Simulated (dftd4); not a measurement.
FIn (SMILES [F][In]), singlet, geometry from GFN2-xTB (such geometries of metal compounds can be far from the true shape).

Here is a job for dftd4.
```
$ dftd4 mol.xyz --func b3lyp --charge 0 --json dftd4.json --noedisp --property

# file mol.xyz
2

In    -0.00000000    -0.00000000    -0.31421463
F      0.00000000     0.00000000     1.71072408
```

**Question.** What is the computed dispersion energy (D4 for b3lyp run with dftd4 4.2.0)?

**Answer.** -0.80 kcal/mol

**Question.** Estimate the partial charges in atom order that D4 for b3lyp returns for this input.

**Answer.** In1 0.39, F2 -0.39
